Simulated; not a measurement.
Species: C$_{3}$H$_{4}$N$_{2}$, SMILES `c1c[nH]cn1` with one electron removed (charge 1, multiplicity 2).

Problem. Give a relaxed geometry from PBE0-D3(BJ)/def2-TZVP.

Solution. the end point of this relaxation (outside a Z-matrix the atoms follow the SMILES, hydrogens last).
Z-matrix (Å, degrees):
```
N
H 1 1.0131
C 1 1.3265 2 126.38
C 1 1.3791 2 126.10 3 -179.98
N 4 1.3297 1 111.71 2 179.99
C 5 1.3183 4 106.02 1 0.00
H 3 1.0818 1 123.89 2 0.00
H 6 1.0823 5 123.55 4 179.97
H 4 1.0826 5 125.73 6 179.98
```
